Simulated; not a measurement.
`BB1OC1F` + `[AlH2][SH]` → `FC1BO1` + `B[S][AlH2]` at 700 K and 1 bar (redistribution).

Computed with an electronic-structure code on PBE0-D4/def2-TZVP structures; ΔE is electronic, products minus reactants. CBS: MP2 limit from def2 TZ/QZ plus the TZ coupled-cluster correction, frozen cores. This one scheme is used for every species.

```
     species  CCSD(T)/CBS energy (Eh)  H − E (kJ/mol)  S (J/(mol·K))
   `BB1OC1F`               -264.35927           184.6          396.3
`[AlH2][SH]`               -641.61836           102.7          330.6
    `FC1BO1`               -238.98850           136.2          332.0
`B[S][AlH2]`               -667.02114           153.6          391.0
```

H − E and S are ideal-gas, rigid-rotor, harmonic terms from PBE0-D4/def2-TZVP, for one conformer and one mirror image of each species. 1 Eh = 2625.50 kJ/mol, R = 8.31446 J/(mol·K).

**Question.** By hand: ΔE, ΔH, ΔS and ΔG.

**Answer.** ΔE = (-238.98850) + (-667.02114) − (-264.35927) − (-641.61836) = -0.03201 Eh = -84.0 kJ/mol. Δ(H − E) = 136.2 + 153.6 − 184.6 − 102.7 = 2.5, so ΔH = -81.5 kJ/mol. ΔS = 332.0 + 391.0 − 396.3 − 330.6 = -3.9 J/(mol·K). ΔG = -81.5 − 700 × (-3.9)/1000 = -78.8 kJ/mol.

**Question.** By hand: the equilibrium constant, and the temperature at which ΔG would vanish if ΔH and ΔS stayed fixed.

**Answer.** log₁₀ K = −ΔG/(RT ln 10) = 5.9. ΔG = 0 at ΔH/ΔS = 20897 K, far beyond where these terms or the molecules hold.

The number of gas molecules stays the same, so ΔS is small and ΔH decides. A doubt of 5 kJ/mol in ΔE shifts log₁₀ K by 0.4 here. Other conformers and mirror images would add mixing entropy, several J/(mol·K) or more a flexible species. These are equilibria of isolated gas molecules and say nothing of rates. Largest T1 diagnostic: 0.016 (customary marks: 0.02 for closed shells, 0.045 for open ones).

Wall-clock times of runs on species here (5 to 8 atoms): PBE0-D4/def2-TZVP relaxation (4 runs), 9 to 34 s each; PBE0-D4/def2-TZVP vibrational analysis (4 runs), 32 s to 1.8 min each. They ran on 2 threads of Arm Neoverse V1 (where recorded). Some hosts were shared, and the program was a development build.
